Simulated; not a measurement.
Reaction (ligand exchange at the Si–C bond): `C[SiH2]C[SiH2]O` + `[NH2][GaH][OH]` → `[NH2][GaH][O][SiH2]O` + `C[SiH2]C`

Gas-phase electronic energies from the program, PBE0-D4/def2-TZVP geometries. CBS: MP2 limit from def2 TZ/QZ plus the TZ coupled-cluster correction, frozen cores. For Ga outer-core shells are correlated without core-valence functions, which leaves a few kJ/mol of doubt a bond. Scalar relativity is left out up to krypton. Each species was taken in one conformer, which may not be the lowest.

```tsv
species	CCSD/def2-TZVPP energy (Eh)
`C[SiH2]C[SiH2]O`	-735.35952
`[NH2][GaH][OH]`	-2055.69959
`[NH2][GaH][O][SiH2]O`	-2421.18242
`C[SiH2]C`	-369.92669
```

**Question.** Work out ΔE.

**Answer.** ΔE = (-2421.18242) + (-369.92669) − (-735.35952) − (-2055.69959) = -0.05000 Eh = -131.3 kJ/mol. CCSD(T)/CBS gives -126.5 kJ/mol.

Largest T1 diagnostic among the species: 0.014.

From PBE to PBE0 (25 % exact exchange), in def2-TZVPP and without D4, ΔE moves by −4.5 kJ/mol. In def2-TZVPP, CCSD(T) changes the Hartree–Fock value by +18.0 kJ/mol (the triples alone add +2.1 kJ/mol) and MP2 changes it by +18.3 kJ/mol.

Wall-clock times of runs on species here: PBE0-D4/def2-TZVP vibrational analysis (2 runs), 56 to 87 s each. They ran on 2 threads (processor not recorded). Development build of the program.
